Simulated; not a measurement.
A geometry optimisation was started from the structure below. SiF2(CH3)2, start shape: trigonal monopyramidal, C at the apex.

```xyz
11

Si    -0.6541     0.0000    -0.8148
C     -0.6541     0.0000     1.1530
H     -1.6816     0.0000     1.5169
H     -0.1404    -0.8898     1.5169
H     -0.1404     0.8898     1.5169
C      1.3138     0.0000    -0.8148
H      1.6776     0.0000     0.2127
H      1.6776    -0.8898    -1.3286
H      1.6776     0.8898    -1.3286
F     -1.5380     1.5310    -0.8148
F     -1.5380    -1.5310    -0.8148
```
Charge 0, spin multiplicity 1.

Q: Does this structure survive relaxation with PBE/def2-TZVP, restricted, and what comes out?

A: After 9 energy evaluations the energy has fallen by 61.0 kcal/mol and the intended bonds are there, in a shape that is tetrahedral. The end point (Cs): first-order saddle, 132i cm⁻¹. The lowest imaginary mode moves mainly H8, H9, H7. The symmetry of the start probably held the run here.
Pushed off the saddle, the structure relaxes by a further 1.04 kcal/mol and now the bonds are those of the previous point, in a shape that is tetrahedral (now against before: another conformation, C–Si–C–H torsions 60/180° against 0/60/120/180°). The end point (C2v): minimum.

Final distances Si1–C2 1.857 Å, Si1–C6 1.857 Å, Si1–F10 1.616 Å, Si1–F11 1.616 Å; angles at Si1 106, 109, 109, 109, 109, 116°.

Bonds are judged by distance (1.2 times the sum of covalent radii, 1.32 for bridging hydrogen, 1.5 where pieces are held stiffly; atoms across a flat four-ring of two O, N, S or halogen bridges, and doubly bridged s-block atoms, are not joined).
